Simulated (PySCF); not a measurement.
Here is a job for PySCF.
```python
from pyscf import gto, scf, dft

mol = gto.M(
    atom='''
Se    0.099530    0.119852    0.833858
Cl    1.016909    1.229961   -0.750429
Cl   -1.215970   -1.469666   -0.917288
''',
    basis='cc-pvdz',
    charge=-1,
    spin=1,
    verbose=4,
)

mf = dft.UKS(mol)
mf.xc = 'camb3lyp'
mf.kernel()
```

What does this run give for the Mulliken (on the basis functions themselves) charges in atom order, number of basis functions, <S^2>?


```json
{
  "Mulliken (on the basis functions themselves) charges in atom order": "Se1 -0.11, Cl2 -0.29, Cl3 -0.60",
  "number_of_basis_functions": "63",
  "<S^2>": "0.754"
}
```

These values belong to the state on which the SCF converged, which isn't shown to be the lowest.
